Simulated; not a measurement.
U34+, configuration [Kr] 4d10 4f12. All-electron calculation, Dirac Kohn-Sham, BLYP, spin-unpolarised, spherical densities, finite nucleus; open shells fill j = l - 1/2 first; Fermi nuclear charge, rms radius 5.8571 fm. Program: a radial shooting solver on a logarithmic mesh with Libxc functionals.

Spin-orbit splittings of the eigenvalues, e(l+1/2) - e(l-1/2), with zeta = 2 splitting/(2l+1) and mean radii in bohr:

shell  occ.  splitting (eV)  zeta (eV)  <r> j=l-1/2  <r> j=l+1/2
2p        6            3832       2554      0.04574      0.05596
3p        6           886.9      591.3       0.1379       0.1562
3d       10           180.5      72.21       0.1346       0.1400
4p        6           242.0      161.3       0.3123       0.3457
4d       10           45.95      18.38       0.3392       0.3487
4f       12           12.69      3.627       0.3288       0.3332
5p        0               ?          ?       0.6046       0.6530

Estimate the 5p splitting.

Answer. 81.48 eV (zeta = 54.32 eV).

Time and hardware: the calculation behind this took 0.11 s (wall time) on one thread (processor not recorded).
